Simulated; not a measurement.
All-electron atom: In11+ in [Ar] 3d10 4s1 4p6 4d3 (not the ground configuration). All-electron calculation, scalar-relativistic Kohn-Sham, LDA (Slater exchange, Perdew-Wang correlation), spin-polarised, spherical densities, finite nucleus; open shells are filled with parallel spins first (spin-orbit coupling, left out, can overturn this in heavy ions); Fermi nuclear charge, rms radius 4.6156 fm. Program: a radial shooting solver on a logarithmic mesh with Libxc functionals.

X-ray form factor f0, the Fourier transform of the density (f0(0) = 38):

| sin(theta)/lambda (1/angstrom) | f0 (electrons) |
|---|---|
| 0.05 | 37.801 |
| 0.1 | 37.217 |
| 0.15 | 36.286 |
| 0.2 | 35.066 |
| 0.25 | 33.628 |
| 0.3 | 32.046 |
| 0.4 | 28.742 |
| 0.5 | 25.617 |
| 0.6 | 22.920 |
| 0.8 | 18.871 |
| 1 | 15.960 |
| 1.25 | 12.955 |
| 1.5 | 10.417 |
| 2 | 7.085 |

Timing: the calculation behind this needed 0.17 s (wall time) on one thread (processor not recorded).
